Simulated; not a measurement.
Consider the redistribution: `SC[SiH2][SbH2]` + `BBCl` → `B[SiH2]CS` + `Cl[BH][SbH2]`.

Program: an electronic-structure code. Geometries: PBE0-D4/def2-TZVP. ΔE: electronic, gas phase. CCSD(T)/CBS is the MP2 limit (def2-TZVPP, def2-QZVPP) plus CCSD(T) − MP2 in def2-TZVPP, frozen cores. Functionals use def2-TZVPP. B3LYP here is the variant with VWN-RPA as its local correlation; programs differ in this. Elements past krypton have def2 core potentials. For Sb outer-core shells are correlated without core-valence functions, which leaves a few kJ/mol of doubt a bond. Each species was taken in one conformer, which may not be the lowest.

Q: Is it downhill or uphill in electronic energy at CCSD(T)/CBS, and by how much? (An estimate is asked.)

A: Computed: Uphill: ΔE = +0.48 eV.

Q: What do these levels give: PBE-D4, B3LYP-D4, ωB97X-V, MP2/def2-TZVPP, CCSD/def2-TZVPP, SCS-MP2/def2-QZVPP? (Estimate.)

A: the program gave: PBE-D4 0.52, B3LYP-D4 0.54, ωB97X-V 0.48, MP2/def2-TZVPP 0.47, CCSD/def2-TZVPP 0.44, SCS-MP2/def2-QZVPP 0.48 eV.

Largest T1 diagnostic among the species: 0.015.

Wall-clock times of runs on species here (6 to 11 atoms): PBE-D4/def2-TZVPP single point (4 runs), 1.4 to 5 s each; CCSD(T)/def2-TZVPP single point (4 runs), 9 s to 10 min each. They ran on 2 to 4 threads of Arm Neoverse V1 or Arm Neoverse V2. The hosts were shared, and the program was a development build.
